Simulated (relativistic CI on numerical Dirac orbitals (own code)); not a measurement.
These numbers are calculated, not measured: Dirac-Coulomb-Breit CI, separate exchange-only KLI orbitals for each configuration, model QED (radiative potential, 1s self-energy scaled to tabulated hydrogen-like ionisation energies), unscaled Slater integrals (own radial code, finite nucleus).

Configuration list (outside the closed core [Ar] 3d10): 4s2 4p6 4d7, 4s2 4p6 4d6 4f, 4s2 4p5 4d8, 4s2 4p5 4d7 4f, 4s 4p6 4d8, 4s 4p6 4d7 4f, 4s2 4p6 4d6 5s, 4s2 4p6 4d5 4f 5s, 4s2 4p6 4d6 5p, 4s2 4p5 4d7 5s, 4s2 4p6 4d6 5f, 4p6 4d8 4f, 4s2 4p6 4d5 5s 5p, 4s 4p6 4d7 5s, 4s2 4p6 4d6 6s, 4p6 4d9, 4p5 4d10, 4p5 4d9 4f, 4s2 4p6 4d5 5s2, 4s2 4p6 4d4 4f 5s2, 4s2 4p5 4d5 4f 5s2, 4s 4p6 4d5 4f 5s2, 4p6 4d8 5s, 4p5 4d9 5s, 4p5 4d8 4f 5s, 4p6 4d7 5s2, 4p6 4d6 4f 5s2, 4p5 4d8 5s2, 4p5 4d7 4f 5s2. Double excitations out of closed p, d and f shells are left out; levels of such configurations are missing from the list, as are those of other unlisted configurations, and high levels can miss mixing partners.

At this charge energies of transitions that change n are usually good to better than 1 %, and those within a shell (Δn = 0) to a few per cent.

Outline of the computed level scheme of Th XLVIII. Lowest level of each configuration: 4s2 4p6 4d7 4F_9/2 at 0.000 eV; 4s2 4p6 4d6 4f 4G°_9/2 at 269.146 eV; 4s2 4p5 4d8 4G°_11/2 at 279.942 eV.

Some strong electric-dipole decays among the lowest 45 levels: 4s2 4p5 4d8 4D°_7/2 → 4s2 4p6 4d7 4F_9/2 (2.9e+11 s⁻¹); 4s2 4p6 4d6 4f 2G°_9/2 → 4s2 4p6 4d7 4F_9/2 (2.9e+11 s⁻¹); 4s2 4p5 4d8 2P°_1/2 → 4s2 4p6 4d7 2P_3/2 (3.7e+10 s⁻¹); 4s2 4p5 4d8 4F°_9/2 → 4s2 4p6 4d7 4F_9/2 (2.5e+10 s⁻¹); 4s2 4p5 4d8 2D°_5/2 → 4s2 4p6 4d7 2P_3/2 (1.9e+10 s⁻¹); 4s2 4p6 4d6 4f 2D°_3/2 → 4s2 4p6 4d7 2D_5/2 (1.4e+10 s⁻¹); 4s2 4p6 4d6 4f 2F°_5/2 → 4s2 4p6 4d7 2P_3/2 (1.3e+10 s⁻¹); 4s2 4p5 4d8 4D°_7/2 → 4s2 4p6 4d7 2D_5/2 (1.0e+10 s⁻¹).

LS names give the leading component of a level, which can be under half, so a name can repeat, a term be missing and a line seem to break the LS rules.

Run time: the calculation behind this took 12 s on one thread of Arm Neoverse V2. The host was shared with other jobs, which can slow a run.
